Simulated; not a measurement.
`[NH2][Al]([SiH3])[CH2][SiH3]` + HCl → `[NH2][Al]([Cl])[CH2][SiH3]` + SiH₄  (cleavage of the Al–Si bond)

Isolated molecules relaxed with PBE0-D4/def2-TZVP; ΔE leaves out vibrations. CBS: MP2 limit from def2 TZ/QZ plus the TZ coupled-cluster correction, frozen cores. This one scheme is used for every species. DFT in def2-TZVPP. Each species was taken in one conformer, which may not be the lowest.

`[NH2][Al]([SiH3])[CH2][SiH3]`:

Cartesian coordinates in Å:
```
N 1.395 -1.206 0.928
Al 0.335 -0.503 -0.301
Si -0.616 -2.005 -1.988
C -0.007 1.419 -0.213
Si -0.445 2.018 1.495
H 1.647 -2.180 0.982
H 1.819 -0.695 1.687
H -2.108 -1.978 -1.963
H -0.198 -3.424 -1.797
H -0.209 -1.609 -3.368
H -0.804 1.689 -0.913
H 0.898 1.946 -0.542
H 0.675 1.745 2.439
H -1.649 1.303 2.006
H -0.732 3.480 1.549
```

HCl:

Z-matrix (Å, degrees):
```
Cl
H 1 1.279
```

`[NH2][Al]([Cl])[CH2][SiH3]`:

```xyz
12

N    -0.147    2.216   -0.162
Al    0.712    0.849   -0.856
Cl    1.643    1.156   -2.716
C     0.793   -0.869    0.036
Si   -0.849   -1.453    0.697
H    -0.214    3.128   -0.583
H    -0.654    2.188    0.708
H     1.494   -0.787    0.877
H     1.204   -1.614   -0.652
H    -1.838   -1.580   -0.409
H    -0.756   -2.770    1.387
H    -1.387   -0.464    1.673
```

SiH₄:

```xyz
5

Si    0.000    0.000    0.000
H     0.308   -0.431   -1.387
H    -1.464    0.197    0.143
H     0.702    1.276    0.290
H     0.454   -1.043    0.954
```

```tsv
level	ΔE (kJ/mol)
PBE-D4	-143.8
PBE0-D4	-151.8
ωB97X-V	-164.0
PBE0	-153.4
MP2/def2-TZVPP	-172.4
CCSD/def2-TZVPP	-164.1
HF/CBS(def2)	-188.1
CCSD/CBS(def2)	-166.6
```

**Question.** What does CCSD(T)/CBS give? (Estimate.)

**Answer.** The program gave: -163.7 kJ/mol. The listed levels differ from it by 19.9, 11.9, -0.3, 10.3, -8.7, -0.4, -24.4, -2.9 kJ/mol.

Largest T1 diagnostic among the species: 0.012.

In def2-TZVPP, CCSD(T) changes the Hartree–Fock value by +26.6 kJ/mol (the triples alone add +2.9 kJ/mol) and MP2 changes it by +15.4 kJ/mol. From PBE to PBE0 (25 % exact exchange), in def2-TZVPP and without D4, ΔE moves by −8.0 kJ/mol.

CCSD(T)/CBS has its own doubt, a few kJ/mol and more with outer-core shells, so smaller differences from it don't rank the levels.

Wall times of runs on species here (2 to 15 atoms): PBE0-D4/def2-TZVPP single point (4 runs), 0.2 to 4.8 s each on 2 to 4 threads, plus one NVIDIA H100 GPU for one of the runs; wB97X-V/def2-TZVPP single point (4 runs), 0.6 to 12 s each on 2 to 4 threads, plus one NVIDIA H100 GPU for one of the runs; CCSD(T)/def2-TZVPP single point (4 runs), 0.25 s to 4.2 min each on 2 to 4 threads, plus one NVIDIA H100 GPU for one of the runs; PBE0-D4/def2-TZVP relaxation (4 runs), 0.65 s to 1.8 min each on 2 to 4 threads, plus one NVIDIA H100 GPU for one of the runs. They ran on AMD EPYC 7R13 or Arm Neoverse V1 (where recorded). Some hosts and some GPUs were shared, and the program was a development build.
